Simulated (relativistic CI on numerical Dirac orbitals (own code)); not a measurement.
## Magnetism of Th3+, 5f, in a crystal field

Calculated by Dirac-Coulomb-Breit CI, KLI orbitals optimised for each configuration, model QED, one configuration in a parametric crystal field, unscaled Slater integrals (own radial code).

Field parameters in Wybourne normalisation; cubic f-shell fields have B⁴₄ = √(5/14) B⁴₀ and B⁶₄ = −√(7/2) B⁶₀. The field is a parameter set, without covalency.

S is read from ⟨S²⟩ = S(S + 1).

Powder χT (cm³ K mol⁻¹) by Van Vleck's formula, with temperature-independent terms:

```csv
Field,2 K,5 K,10 K,20 K,50 K,100 K,200 K,300 K
"C2v, B20 = 1170, B22 = 110, B40 = -1860, B42 = 430, B44 = -430, B60 = 330, B62 = 790, B64 = -280, B66 = -530 cm⁻¹",0.536,0.537,0.54,0.544,0.559,0.582,0.631,0.676
"D3h, B20 = -80, B40 = -310, B60 = -2190, B66 = -650 cm⁻¹",0.388,0.4,0.419,0.458,0.578,0.697,0.76,0.778
"D3h, B20 = 1280, B40 = -1190, B60 = -200, B66 = 1880 cm⁻¹",0.478,0.48,0.482,0.487,0.502,0.527,0.577,0.627
"D4h, B20 = 1600, B40 = 2340, B44 = -270, B60 = -830, B64 = 740 cm⁻¹",0.459,0.476,0.504,0.558,0.64,0.661,0.678,0.7
"Oh, B40 = -4920, B60 = -1340 cm⁻¹",0.379,0.38,0.382,0.385,0.396,0.415,0.451,0.488
"Oh, B40 = 4530, B60 = 540 cm⁻¹",0.142,0.144,0.148,0.155,0.177,0.214,0.288,0.362
```

**Question.** For Oh, B40 = 4530, B60 = 540 cm⁻¹: what effective moment follows at 300 K?

**Answer.** μ_eff = √(8χT) = 1.70 μB. The LS value g√(J(J + 1)) of the free ion's 2F°_5/2 level is 2.54 μB.
